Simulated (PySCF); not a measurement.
Magnetic shielding above rings: a mixed set.

NICS = −σ at a ghost point: NICS(0) at the centroid of the ring atoms, NICS(1) 1 Å to either side along the normal of their mean plane, zz for the tensor component along that normal. Level: GIAO PBE0/pcSseg-1 (PySCF, non-relativistic, gas phase) on the GFN2-xTB geometries, one conformer each. Atom numbers follow the mapped SMILES.

Question: Order these rings by mean NICS(1)zz, lowest (most negative) first (ppm).
A. ring C3–C4–C5–C9 in `[CH2:1]=[CH:2][C@@H:3]1[CH2:4][C@H:5]([C:6](=[O:7])[Cl:8])[C@H:9]1[CH3:10]`
B. ring C5–C6–C7–N8–C9–C10 in `[CH2:1]=[CH:2]/[CH:3]=[CH:4]\[c:5]1[cH:6][cH:7][n:8][cH:9][cH:10]1`
C. ring C5–C6–C7–C8–C9–C10 in `[CH3:1][n:2]1[cH:3][cH:4][c:5]2[cH:6][cH:7][cH:8][cH:9][c:10]12`
D. ring C3–C4–Si5–Si7 in `[SiH3:1][CH2:2][C@@H:3]1[CH2:4][Si@@H:5]([Cl:6])[SiH2:7]1`
E. ring Si3–Si4–C5–C6–Si7 in `[Cl:1][CH2:2][SiH:3]1[SiH2:4][CH2:5][CH2:6][SiH2:7]1`
F. ring C2–C3–C4–Si5 in `[SiH3:1][C@@H:2]1[CH2:3][CH2:4][Si@H:5]1[SiH2:6][Cl:7]`
G. ring C3–C4–C5 in `[CH2:1]=[CH:2][C@@H:3]1[CH2:4][C@:5]1([CH2:6][CH3:7])[C:8](=[O:9])[Cl:10]`

Answer: C (-30.4), B (-27.3), G (-20.9), E (-0.9), A (3.6), D (6.0), F (7.0).

| SMILES | ring | NICS(0) | NICS(1) | NICS(1)zz | HOMA | rms pucker (Å) | ring atoms with four or more neighbours |
| --- | --- | --- | --- | --- | --- | --- | --- |
| Cn1ccc2ccccc21 | 6-membered carbocycle; formal bonds all aromatic | -10.3 | -12.1 | -30.4 | 0.95 | 0.00 | 0 |
| C=C/C=C\c1ccncc1 | 6-membered ring with N; formal bonds all aromatic | -6.9 | -10.7 | -27.3 | 0.99 | 0.01 | 0 |
| C=C[C@@H]1C[C@]1(CC)C(=O)Cl | 3-membered carbocycle; formal bonds all single | -42.5 | -7.6 | -20.9 | – | 0.00 | 3 |
| ClC[SiH]1[SiH2]CC[SiH2]1 | 5-membered ring with 3 Si; formal bonds all single | -3.5 | -3.4 | -0.9 | – | 0.22 | 5 |
| C=C[C@@H]1C[C@H](C(=O)Cl)[C@H]1C | 4-membered carbocycle; formal bonds all single | -2.6 | -1.1 | 3.6 | – | 0.06 | 4 |
| [SiH3]C[C@@H]1C[Si@@H](Cl)[SiH2]1 | 4-membered ring with 2 Si; formal bonds all single | 0.9 | -0.9 | 6.0 | – | 0.09 | 4 |
| [SiH3][C@@H]1CC[Si@H]1[SiH2]Cl | 4-membered ring with Si; formal bonds all single | 1.3 | 0.0 | 7.0 | – | 0.09 | 4 |

NICS(0) gives another order. The isotropic NICS(1) gives the same order. HOMA uses Krygowski's 1993 parameters; it is left out where a ring has a four-coordinate atom, a triple bond, no multiple bond or a kind of bond without parameters. NICS(1) and NICS(1)zz are means over the two faces.

Time and hardware: 7 timed runs behind this (PBE0/pcSseg-1 NMR shielding; inputs of 18 to 21 atoms) took 29 s to 2.5 min of wall time each (median 46 s), on one thread of various Arm Neoverse processors (where recorded). Some machines were shared, so the times are rough.
